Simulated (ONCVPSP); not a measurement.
## Wu-Cohen ONCV dataset for lawrencium (Lr), scalar-relativistic all-electron reference.

Input for ONCVPSP 4.0.1:

```
# ATOM AND REFERENCE CONFIGURATION
# atsym  z   nc   nv     iexc    psfile
  Lr 103.00   15    4  -118130      upf
#
#   n    l    f
    1    0    2.00
    2    0    2.00
    2    1    6.00
    3    0    2.00
    3    1    6.00
    3    2   10.00
    4    0    2.00
    4    1    6.00
    4    2   10.00
    4    3   14.00
    5    0    2.00
    5    1    6.00
    5    2   10.00
    6    0    2.00
    6    1    6.00
    5    3   13.50
    6    2    0.50
    7    0    2.00
    7    1    1.00
#
# PSEUDOPOTENTIAL AND OPTIMIZATION
# lmax
    3
#
#   l,   rc,      ep,       ncon, nbas, qcut
    0    2.30    0.00    3    7    2.20
    1    3.70    0.00    4    8    2.20
    2    2.45    0.00    4    8    3.70
    3    1.10    0.00    4    9   17.50
#
# LOCAL POTENTIAL
# lloc, lpopt,  rc(5),   dvloc0
    4    5    1.00    2.00
#
# VANDERBILT-KLEINMAN-BYLANDER PROJECTORs
# l, nproj, debl
    0    2    0.60
    1    2    1.90
    2    2    2.00
    3    2    3.40
#
# MODEL CORE CHARGE
# icmod, fcfact, rcfact
    3    2.50    1.05
#
# LOG DERIVATIVE ANALYSIS
# epsh1, epsh2, depsh
   -2.00    5.00    0.02
#
# OUTPUT GRID
# rlmax, drl
    6.00    0.01
#
# TEST CONFIGURATIONS
# ncnf
    4
# nvcnf
#   n    l    f
    4
    5    3   14.00
    6    2    0.00
    7    0    2.00
    7    1    1.00
#
    4
    5    3   14.00
    6    2    0.00
    7    0    2.00
    7    1    0.00
#
    4
    5    3   14.00
    6    2    0.00
    7    0    1.00
    7    1    0.00
#
    4
    5    3   14.00
    6    2    1.00
    7    0    1.00
    7    1    1.00
#
```

Command:

```bash
oncvpsp.x < Lr.dat > Lr.out
```

The program printed (shortened: citation, most of the input echo, consistency checks and plot data are left out):

```
ONCVPSP  (Optimized Norm-Conservinng Vanderbilt PSeudopotential)
scalar-relativistic version 4.0.1

#   n    l    f        energy (Ha)
    1    0    2.00    -5.6720625E+03
    2    0    2.00    -1.1099394E+03
    2    1    6.00    -8.7586534E+02
    3    0    2.00    -2.9004159E+02
    3    1    6.00    -2.2678077E+02
    3    2   10.00    -1.8201487E+02
    4    0    2.00    -7.8700209E+01
    4    1    6.00    -5.8183437E+01
    4    2   10.00    -4.1123136E+01
    4    3   14.00    -2.4206539E+01
    5    0    2.00    -1.8584704E+01
    5    1    6.00    -1.1949104E+01
    5    2   10.00    -6.0160015E+00
    6    0    2.00    -2.7914059E+00
    6    1    6.00    -1.2508762E+00
    5    3   13.50    -6.2259488E-01
    6    2    0.50    -1.3304251E-01
    7    0    2.00    -2.5650460E-01
    7    1    1.00    -7.1780444E-02

Reference configufation results
  iterations    37
  all-electron total energy (Ha)   -3.75467685D+04

Begin loop to  construct optimized pseudo wave functions
and semi-local pseudopoentials for all angular momenta

   Wellstate for l =  0  n =  8
     eigenvalue =   0.3435
     asymptotic potential =   0.8435
     half-point radius =  6.0190

Calculating optimized projector #   1

 for l=   0

    Fraction of norm inside rc  0.186416
    Optimizing pswf for qcut=   2.20 a_B^-1,  ecut=   2.42 Ha
    Residual kinetic energy error=  3.00D-03 Ha

    Energy error per electron        Cutoff
         Ha          eV             Ha
         0.01000     0.27211        1.81
         0.00100     0.02721        3.71
         0.00010     0.00272       11.98
         0.00001     0.00027       27.01

Calculating optimized projector #   2

 for l=   0

    Fraction of norm inside rc  0.142558
    Optimizing pswf for qcut=   2.20 a_B^-1,  ecut=   2.42 Ha
    Residual kinetic energy error=  9.89D-03 Ha

    Energy error per electron        Cutoff
         Ha          eV             Ha
         0.01000     0.27211        2.66
         0.00100     0.02721       19.33
         0.00010     0.00272       37.57
         0.00001     0.00027       73.25

   Wellstate for l =  1  n = 10
     eigenvalue =   1.8282
     asymptotic potential =   2.3282
     half-point radius =  6.7864

Calculating optimized projector #   1

 for l=   1

    Fraction of norm inside rc  0.258262
    Optimizing pswf for qcut=   2.20 a_B^-1,  ecut=   2.41 Ha
    Residual kinetic energy error=  9.39D-05 Ha

    Energy error per electron        Cutoff
         Ha          eV             Ha
         0.01000     0.27211        0.39
         0.00100     0.02721        1.53
         0.00010     0.00272        2.63
         0.00001     0.00027        7.61

Calculating optimized projector #   2

 for l=   1

    Fraction of norm inside rc  0.200190
    Optimizing pswf for qcut=   2.20 a_B^-1,  ecut=   2.41 Ha
    Residual kinetic energy error=  1.07D-01 Ha

    Energy error per electron        Cutoff
         Ha          eV             Ha
         0.01000     0.27211        5.40
         0.00100     0.02721       16.58
         0.00010     0.00272       19.57
         0.00001     0.00027       24.11

   Wellstate for l =  2  n =  8
     eigenvalue =   1.8670
     asymptotic potential =   2.3670
     half-point radius =  4.3963

Calculating optimized projector #   1

 for l=   2

    Fraction of norm inside rc  0.501981
    Optimizing pswf for qcut=   3.69 a_B^-1,  ecut=   6.82 Ha
    Residual kinetic energy error=  1.42D-03 Ha

    Energy error per electron        Cutoff
         Ha          eV             Ha
         0.01000     0.27211        5.21
         0.00100     0.02721        7.34
         0.00010     0.00272       26.29
         0.00001     0.00027       38.09

Calculating optimized projector #   2

 for l=   2

    Fraction of norm inside rc  0.163192
    Optimizing pswf for qcut=   3.69 a_B^-1,  ecut=   6.82 Ha
    Residual kinetic energy error=  7.35D-03 Ha

    Energy error per electron        Cutoff
         Ha          eV             Ha
         0.01000     0.27211        6.54
         0.00100     0.02721        9.25
         0.00010     0.00272       17.64
         0.00001     0.00027       34.70

   Wellstate for l =  3  n =  7
     eigenvalue =   2.7774
     asymptotic potential =   3.2774
     half-point radius =  3.1638

Calculating optimized projector #   1

 for l=   3

    Fraction of norm inside rc  0.691607
    Optimizing pswf for qcut=  17.48 a_B^-1,  ecut= 152.83 Ha
    Residual kinetic energy error=  3.01D-08 Ha

    Energy error per electron        Cutoff
         Ha          eV             Ha
         0.01000     0.27211       84.20
         0.00100     0.02721      102.01
         0.00010     0.00272      116.90
         0.00001     0.00027      129.08

Calculating optimized projector #   2

 for l=   3

    Fraction of norm inside rc  0.048046
    Optimizing pswf for qcut=  17.48 a_B^-1,  ecut= 152.83 Ha
    Residual kinetic energy error=  1.33D-08 Ha

    Energy error per electron        Cutoff
         Ha          eV             Ha
         0.01000     0.27211       71.50
         0.00100     0.02721       92.52
         0.00010     0.00272      110.38
         0.00001     0.00027      124.65

Construct Vanderbilt / Kleinmman-Bylander projectors

B matrix Hermiticity error, ll=   0
   1   2    3.1093E-05

  Orthonormal projector coefficients  1.4925E+01  1.9781E+00

B matrix Hermiticity error, ll=   1
   1   2    4.9674E-05

  Orthonormal projector coefficients  6.8395E+00  5.3652E-01

B matrix Hermiticity error, ll=   2
   1   2   -1.5046E-04

  Orthonormal projector coefficients  1.0687E+01  1.4790E+00

B matrix Hermiticity error, ll=   3
   1   2   -8.1938E-04

  Orthonormal projector coefficients -8.8274E+00 -2.3654E+00

Model core correction analysis
  based on d2Exc/dn_idn_j

d2excae - all-electron derivatives

   -1.652461D-02   -3.248437D-03   -1.587140D-03   -4.948655D-04
   -3.248318D-03   -1.826162D-02   -1.884559D-02   -9.562433D-03
   -1.587029D-03   -1.884029D-02   -2.522369D-02   -1.534833D-02
   -4.948820D-04   -9.554314D-03   -1.533724D-02   -2.604351D-02

d2excps - pseudofunction derivatives with no core correction

   -3.391569D-02   -5.982088D-03   -1.967188D-03   -3.095814D-04
   -5.981184D-03   -2.668076D-02   -2.363675D-02   -1.063019D-02
   -1.967136D-03   -2.363281D-02   -2.794523D-02   -1.579266D-02
   -3.096483D-04   -1.062393D-02   -1.578233D-02   -2.557986D-02

rms 2nd derivative error    5.272899E-03

rmatch, rhocmatch    2.1844    0.3220

Teter function model core charge with specified parameters

d2excps - pseudofunction derivatives with core correction

   -3.319987D-02   -5.577026D-03   -1.831894D-03   -2.873518D-04
   -5.576399D-03   -2.509312D-02   -2.289676D-02   -1.053471D-02
   -1.831833D-03   -2.289188D-02   -2.765394D-02   -1.581158D-02
   -2.874130D-04   -1.052821D-02   -1.580159D-02   -2.562923D-02

rms 2nd derivative error    4.854192E-03

Pseudoatom total energy -106.645230

Diagnostic tests using Vanderbilt-Kleinman-Bylander pseudopotentials
  1 or more projectors used as specified by nproj input data

   l    rcore       rmatch      e in        delta e   norm test  slope test

   0   2.3052639   2.3752567  -0.2565046  -0.0000225   0.9998923   1.0001807
   0   2.3052639   2.3752567   0.3434954   0.0003073   0.9998663   0.9998663

   1   3.7201385   3.8330900  -0.0717804   0.0000000   1.0000043   0.9999999
   1   3.7201385   3.8330900   1.8282196   0.0000167   1.0000646   1.0000646

   2   2.4620589   2.5368124  -0.1330425   0.0000003   1.0000336   1.0000361
   2   2.4620589   2.5368124   1.8669575   0.0000274   1.0002438   1.0002438

   3   1.1045084   1.1380437  -0.6225949  -0.0000448   1.0003394   1.0002771
   3   1.1045084   1.1380437   2.7774051  -0.0001639   1.0009124   1.0009124

 Testing for bound ghosts
   n   l    E NL Schr. Eq   E Basis Diag.   E Cutoff

       0                      -13.313526     34.88  WARNING - GHOST(-)
       0                       -1.640409     34.88  WARNING - GHOST(-)
   1   0       -0.256527       -0.250595     34.88

       1                       -8.706337     21.71  WARNING - GHOST(-)
   2   1       -0.071780       -0.069541     21.71

   3   2       -0.133042       -0.130498     56.74

   4   3       -0.622640       -0.619049    404.61

 Testing for highly-localized positive-energy ghosts
       l    <radius>/rc     E Basis Diag.   E Cutoff

       1        0.644132        1.037869     21.71  WARNING - GHOST(+)

       2        0.521941        6.141277     56.74  WARNING - GHOST(+)

Test configuration 0

   n   l     f        eae           eps        diff
   1   0  2.0000-5672.06254729
   2   0  2.0000-1109.93943724
   2   1  6.0000 -875.86533709
   3   0  2.0000 -290.04159427
   3   1  6.0000 -226.78076699
   3   2 10.0000 -182.01487134
   4   0  2.0000  -78.70020878
   4   1  6.0000  -58.18343650
   4   2 10.0000  -41.12313552
   4   3 14.0000  -24.20653905
   5   0  2.0000  -18.58470363
   5   1  6.0000  -11.94910399
   5   2 10.0000   -6.01600146
   6   0  2.0000   -2.79140593
   6   1  6.0000   -1.25087619
   5   3 13.5000   -0.62259488   -0.62263969   -4.48D-05
   6   2  0.5000   -0.13304251   -0.13304226    2.54D-07
   7   0  2.0000   -0.25650460   -0.25652712   -2.25D-05
   7   1  1.0000   -0.07178044   -0.07178039    4.98D-08

    Total energies and differences
      AE_ref= -3.75467685D+04  AE_tst= -3.75467685D+04  dif=  0.00D+00
      PS_ref= -1.06645230D+02  PS_tst= -1.06645230D+02  dif=  0.00D+00
      PSP excitation error=  0.00D+00

Test configuration 1

   n   l     f        eae           eps        diff
   1   0  2.0000-5671.94807608
   2   0  2.0000-1109.81992223
   2   1  6.0000 -875.74594771
   3   0  2.0000 -289.91550804
   3   1  6.0000 -226.65461289
   3   2 10.0000 -181.88895698
   4   0  2.0000  -78.57505471
   4   1  6.0000  -58.05857783
   4   2 10.0000  -40.99830615
   4   3 14.0000  -24.08096140
   5   0  2.0000  -18.46181886
   5   1  6.0000  -11.82884605
   5   2 10.0000   -5.90057012
   6   0  2.0000   -2.70933258
   6   1  6.0000   -1.19029236
   5   3 14.0000   -0.52589759   -0.50562389    2.03D-02
   7   0  2.0000   -0.24318717   -0.24216402    1.02D-03
   7   1  1.0000   -0.06889453   -0.06968110   -7.87D-04

    Total energies and differences
      AE_ref= -3.75467685D+04  AE_tst= -3.75469960D+04  dif= -2.27D-01
      PS_ref= -1.06645230D+02  PS_tst= -1.06867647D+02  dif= -2.22D-01
      PSP excitation error= -5.07D-03

Test configuration 2

   n   l     f        eae           eps        diff
   1   0  2.0000-5672.14820148
   2   0  2.0000-1110.01979535
   2   1  6.0000 -875.94584278
   3   0  2.0000 -290.11512344
   3   1  6.0000 -226.85422591
   3   2 10.0000 -182.08857238
   4   0  2.0000  -78.77460845
   4   1  6.0000  -58.25812871
   4   2 10.0000  -41.19785181
   4   3 14.0000  -24.28049184
   5   0  2.0000  -18.66127885
   5   1  6.0000  -12.02831642
   5   2 10.0000   -6.10005315
   6   0  2.0000   -2.90852198
   6   1  6.0000   -1.38932812
   5   3 14.0000   -0.72522730   -0.70295022    2.23D-02
   7   0  2.0000   -0.42377108   -0.42392076   -1.50D-04

    Total energies and differences
      AE_ref= -3.75467685D+04  AE_tst= -3.75468552D+04  dif= -8.68D-02
      PS_ref= -1.06645230D+02  PS_tst= -1.06725167D+02  dif= -7.99D-02
      PSP excitation error= -6.84D-03

Test configuration 3

   n   l     f        eae           eps        diff
   1   0  2.0000-5672.46392749
   2   0  2.0000-1110.33424070
   2   1  6.0000 -876.26026749
   3   0  2.0000 -290.42854935
   3   1  6.0000 -227.16763063
   3   2 10.0000 -182.40199808
   4   0  2.0000  -79.08806590
   4   1  6.0000  -58.57158671
   4   2 10.0000  -41.51128940
   4   3 14.0000  -24.59383682
   5   0  2.0000  -18.97460553
   5   1  6.0000  -12.34175866
   5   2 10.0000   -6.41365498
   6   0  2.0000   -3.22272550
   6   1  6.0000   -1.70030004
   5   3 14.0000   -1.03842954   -1.01625466    2.22D-02
   7   0  1.0000   -0.66893208   -0.66599780    2.93D-03

    Total energies and differences
      AE_ref= -3.75467685D+04  AE_tst= -3.75463103D+04  dif=  4.58D-01
      PS_ref= -1.06645230D+02  PS_tst= -1.06180491D+02  dif=  4.65D-01
      PSP excitation error= -6.62D-03

Test configuration 4

   n   l     f        eae           eps        diff
   1   0  2.0000-5671.92110794
   2   0  2.0000-1109.79091600
   2   1  6.0000 -875.71690887
   3   0  2.0000 -289.88699624
   3   1  6.0000 -226.62611967
   3   2 10.0000 -181.86028122
   4   0  2.0000  -78.54660345
   4   1  6.0000  -58.03008731
   4   2 10.0000  -40.96976040
   4   3 14.0000  -24.05249195
   5   0  2.0000  -18.43299411
   5   1  6.0000  -11.79976347
   5   2 10.0000   -5.87086683
   6   0  2.0000   -2.67760885
   6   1  6.0000   -1.16198235
   5   3 14.0000   -0.49567346   -0.47077229    2.49D-02
   6   2  1.0000   -0.09619634   -0.09262033    3.58D-03
   7   0  1.0000   -0.23314868   -0.23278485    3.64D-04
   7   1  1.0000   -0.06768846   -0.06910529   -1.42D-03

    Total energies and differences
      AE_ref= -3.75467685D+04  AE_tst= -3.75468610D+04  dif= -9.26D-02
      PS_ref= -1.06645230D+02  PS_tst= -1.06729079D+02  dif= -8.38D-02
      PSP excitation error= -8.72D-03
```

Note: ghosts flagged at negative energy: s at -362.3 eV, s at -44.6 eV, p at -236.9 eV; GHOST(+) flagged for p at 28.2 eV, d at 167.1 eV. A true bound ghost makes a file unfit for plane-wave use.

The run took about 9 s on one core of a shared server CPU.
